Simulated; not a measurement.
Input (CCSD(T)/def2-TZVPPD): A basis named .json is the Basis Set Exchange file of that set.

Input:
```yaml
crystal:
  periodic: [false, false, false]
  atoms:
    - {symbol: Cd, position_ang: [-0.00000000, -0.00000000, -1.34399523]}
    - {symbol: Te, position_ang: [0.00000000, 0.00000000, 1.24061099]}
basis:
  gaussian:
    orbitals: def2-TZVPPD.json
total_charge: -1
magnetization: {spin_polarized: true, initial_magnetization: 1}
correlation: {method: ccsd_t, electrons: outside_noble_gas}
```

End of the output:

```
mean field evaluation 96: about -11804.9795 eV, gradient 5.9e0 eV
mean field evaluation 128: about -11805.5404 eV, gradient 3.2e-3 eV
mean field evaluation 160: about -11805.1406 eV, gradient 5.3e0 eV
mean field evaluation 192: about -11805.9989 eV, gradient 1.0e-1 eV
mean field evaluation 224: about -11805.4189 eV, gradient 7.1e-2 eV
mean field evaluation 256: about -11805.4197 eV, gradient 2.6e-4 eV
mean field evaluation 288: about -11805.1386 eV, gradient 1.4e-2 eV
mean field evaluation 320: about -11804.6813 eV, gradient 4.6e-2 eV
mean field evaluation 352: about -11805.7112 eV, gradient 1.7e-3 eV
mean field -11808.24476944 eV, -433.9449913610 hartree, gradient 3.1e-6 eV, S^2 0.774444; 12 other end points of the search recorded, 0 dependent functions left out
determinant -11808.24476944 eV, -433.9449913610 hartree, with singles and doubles -11823.21893932 eV, -434.4952819543 hartree
determinant -11807.25663031 eV, -433.9086779178 hartree, with singles and doubles -11822.18746840 eV, -434.4573760971 hartree
determinant -11805.99919547 eV, -433.8624680398 hartree, with singles and doubles -11820.12950111 eV, -434.3817471943 hartree
determinant -11805.54037453 eV, -433.8456066812 hartree, with singles and doubles -11819.99969459 eV, -434.3769768925 hartree
determinant -11805.41967726 eV, -433.8411711385 hartree, with singles and doubles -11819.87255695 eV, -434.3723046706 hartree
determinant -11805.34212393 eV, -433.8383211063 hartree, with singles and doubles -11819.59451044 eV, -434.3620866497 hartree
determinant -11805.13864904 eV, -433.8308435418 hartree, with singles and doubles -11819.71480297 eV, -434.3665073188 hartree
13 core orbitals not correlated
reference -11808.24476944 eV, -433.9449913610 hartree; 10, 9 occupied and 92, 93 virtual orbitals, 930 factors
second order -15.50956505 eV of doubles, -0.00000000 eV of singles
coupled cluster: 0.72 GiB planned
cycle   1  -14.97667560 eV  change   -2.5e-3 eV  update   2.2e-3
cycle   2  -14.97743151 eV  change   -7.6e-4 eV  update   1.5e-3
cycle   3  -14.97772515 eV  change   -2.9e-4 eV  update   7.9e-4
cycle   4  -14.97776815 eV  change   -4.3e-5 eV  update   2.5e-4
cycle   5  -14.97803723 eV  change   -2.7e-4 eV  update   8.1e-5
cycle   6  -14.97810531 eV  change   -6.8e-5 eV  update   3.1e-5
cycle   7  -14.97812049 eV  change   -1.5e-5 eV  update   1.1e-5
perturbative correction -0.62250184 eV, -0.0228765206 hartree
Total energy: -11823.84539177 eV, -434.5183036572 hartree
```
